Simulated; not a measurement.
C2HBCl, SMILES `C#C[B-]Cl` (triplet; the order of the spin states depends on the level) (charge -1, multiplicity 3). This triplet lies 0.06 eV above the relaxed singlet at the level B3LYP/aug-cc-pVTZ // B3LYP-D3(BJ)/def2-TZVPD; other levels give the other order.

These are CAM-B3LYP/aug-cc-pVTZ // B3LYP-D3(BJ)/def2-TZVPD values and carry that method's errors.

Input:
```yaml
crystal:
  periodic: [false, false, false]
  atoms:
    - { symbol: C, position_ang: [-1.365485, -0.041831, 0.411078] }
    - { symbol: C, position_ang: [-0.134795, -0.144615, 0.173837] }
    - { symbol: B, position_ang: [1.292004, -0.30607, 0.069479] }
    - { symbol: Cl, position_ang: [2.552895, 0.755347, -0.697382] }
    - { symbol: H, position_ang: [-2.34462, -0.262831, 0.025903] }
basis:
  gaussian: { orbitals: aug-cc-pVTZ }
hamiltonian:
  xc: cam_b3lyp
total_charge: -1
magnetization:
  spin_polarized: true
  initial_magnetization: 2
```

Output:

```
Functional definition: CAM-B3LYP
1055 factors; their error is unknown
361 factors; integrals over basis functions are off by at most 3.1e-5 eV
mean field evaluation 1: about -15281.1382 eV, gradient 3.2e1 eV
mean field evaluation 2: about -15272.7744 eV, gradient 4.9e1 eV
mean field evaluation 4: about -15287.1310 eV, gradient 5.9e0 eV
mean field evaluation 8: about -15287.3666 eV, gradient 2.2e-1 eV
mean field evaluation 16: about -15287.3671 eV, gradient 2.0e-3 eV
mean field -15287.36714755 eV, -561.8003805227 hartree, gradient 6.2e-5 eV, S^2 2.038684; 0 other end points of the search recorded, 0 dependent functions left out
reference -15287.36726737 eV, -561.8003849262 hartree; 19, 17 occupied and 192, 194 virtual orbitals, 1055 factors
Total energy: -15287.36726737 eV, -561.8003849262 hartree
```
